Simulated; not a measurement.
One change: `N[CH]([SiH3])[SnH3]` becomes `NC(F)[SiH3]`.

PBE0-D4/def2-TZVP geometries, multiplicity 1. Each molecule was computed in one conformer, which needn't be the lowest.

Elements past krypton have def2 core potentials.

| property | `N[CH]([SiH3])[SnH3]` |
| --- | --- |
| LUMO energy (PBE0/def2-TZVPP) / eV | -0.03 |
| size of the dipole moment (B3LYP/def2-TZVPP) / D | 0.86 |
| HOMO–LUMO gap (PBE/def2-TZVPP) / eV | 4.54 |
| HOMO energy (ωB97M-V/def2-TZVPP) / eV | -8.87 |
| HOMO–LUMO gap (PBE0/def2-TZVPP) / eV | 6.59 |
| HOMO energy (PBE/def2-TZVPP) / eV | -5.35 |

Q: Give the same properties after the change, and the shifts. (An estimate is asked.)

A: the program gave:
```json
{"property": "LUMO energy (PBE0/def2-TZVPP) / eV", "`NC(F)[SiH3]`": "0.54", "shift": "0.57"}
{"property": "size of the dipole moment (B3LYP/def2-TZVPP) / D", "`NC(F)[SiH3]`": "1.26", "shift": "0.40"}
{"property": "HOMO–LUMO gap (PBE/def2-TZVPP) / eV", "`NC(F)[SiH3]`": "6.22", "shift": "1.68"}
{"property": "HOMO energy (ωB97M-V/def2-TZVPP) / eV", "`NC(F)[SiH3]`": "-10.38", "shift": "-1.51"}
{"property": "HOMO–LUMO gap (PBE0/def2-TZVPP) / eV", "`NC(F)[SiH3]`": "8.54", "shift": "1.95"}
{"property": "HOMO energy (PBE/def2-TZVPP) / eV", "`NC(F)[SiH3]`": "-6.49", "shift": "-1.14"}
```

With PBE0 the HOMO falls by 1.37 eV and the LUMO rises by 0.57 eV, so the gap widens by about 1.94 eV. PBE moves the HOMO by -1.14 eV and ωB97M-V by -1.51 eV. The zero-point energy changes by -44.2 kJ/mol with -9 modes. Dipoles are sizes alone; their direction can turn.

Positive LUMOs are unbound, so they and the gaps depend on the basis.

B3LYP here is the variant with VWN-RPA as its local correlation; programs differ in this.

Wall times of runs on species here (10 to 13 atoms): PBE0-D4/def2-TZVPP single point (2 runs), 3.6 to 4.2 s each; B97M-V/def2-TZVPP single point (2 runs), 9.5 to 12 s each; wB97M-V/def2-TZVPP single point (2 runs), 15 to 17 s each; PBE0-D4/def2-TZVP relaxation (2 runs), 31 to 43 s each; PBE0-D4/def2-TZVP vibrational analysis (2 runs), 2.5 to 3.7 min each. They ran on 2 to 4 threads of Arm Neoverse V1 or Arm Neoverse V2. The hosts were shared, and the program was a development build.
